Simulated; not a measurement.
Results of a calculation; reference values are marked as such.
The ytterbium ion Yb2+, configuration [Kr] 4d10 4f14 5s2 5p5.5 6s0.5 (fractional occupations, a model configuration). Code: a radial shooting solver on a logarithmic mesh with Libxc functionals. Model: scalar-relativistic Kohn-Sham, r2SCAN, spin-polarised, spherical densities, finite nucleus; open shells are filled with parallel spins first (spin-orbit coupling, left out, can overturn this in heavy ions); meta-GGA in the generalised Kohn-Sham scheme; Fermi nuclear charge, rms radius 5.3108 fm.

Normalised radial functions P(r) = r R(r), r in bohr:

```
   r/bohr * 4f up, o 5d up (the largest magnitude, 1.13, reaches the edge; | marks zero, & curves that meet)
  0.00132                             &
  0.00179                             &
 0.002425                             &
 0.003287                             &
 0.004455                             &
 0.006037                             &
 0.008182                             &
  0.01109                             &
  0.01503                             &
  0.02037                             &
   0.0276                             &
  0.03741                             *o
   0.0507                             * o
  0.06872                             |* o
  0.09239                             | * o
   0.1252                             |   o*
   0.1697                             |  o      *
     0.23                             o               *
   0.3117                        o    |                      *
   0.4224                      o      |                          *
   0.5725                         o   |                          *
   0.7759                             |  o                  *
    1.052                             |         o     *
    1.425                             |         *    o
    1.931                             |     *         o
    2.618                             |  *          o
    3.547                             |*       o
    4.808                             *   o
    6.516                             *o
    8.831                             &
```

4f up: eigenvalue -20.402 eV, 0 radial nodes, <r> = 0.771 bohr, 90 % of the charge inside 1.35 bohr. 5d up (empty): eigenvalue -14.938 eV, 2 radial nodes at r = 0.229, 0.701 bohr, <r> = 2.30 bohr, 90 % of the charge inside 3.60 bohr.

The calculation behind this took 0.4 s of wall time on one thread (processor not recorded).
